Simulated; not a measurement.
The gradient vanishes at this geometry of C2H6F2Si2 (point group Cs).

```xyz
12

F     -0.6383    -1.0614     0.8528
C     -0.7505    -0.0762    -0.1046
Si     0.5330     1.3661     0.3260
Si     2.4522    -0.0691     0.2807
C     -2.1944     0.3236    -0.2010
F     -0.3799    -0.6479    -1.3027
H      2.6185    -0.6889    -1.0638
H      3.6784     0.7214     0.5793
H      2.3344    -1.1436     1.3059
H     -2.8043    -0.5505    -0.4418
H     -2.5280     0.7478     0.7476
H     -2.3210     1.0789    -0.9785
```
Charge 0, spin multiplicity 1.

**Question.** Is this stationary point a minimum or a saddle point for PBE0/def2-TZVP, restricted? Give the evidence from the Hessian.

**Answer.** Saddle of order 2, 89i, 60i cm⁻¹. Harmonic wavenumbers (cm⁻¹): 89i, 60i, 116, 140, 226, 250, 350, 360, 393, 408, 479, 531, 640, 847, 918, 919, 925, 944, 1119, 1163, 1176, 1402, 1466, 1467, 2200, 2215, 2215, 3056, 3143, 3149. The lowest imaginary mode moves mainly H9, H7, H8. Stepping along it and relaxing lowers the energy by 4.73 kJ/mol: the bonds are kept (that point against this one: C–F 1.36/1.42 against 1.38 Å; sorted bond angles differing by up to 19°; F–C–Si–Si torsions 20/88° against 58°), and the point group is then C1 (minimum). Another start of this set ends 449.0 kJ/mol lower than the final point (C=[Si](C)[SiH](F)F; C1).
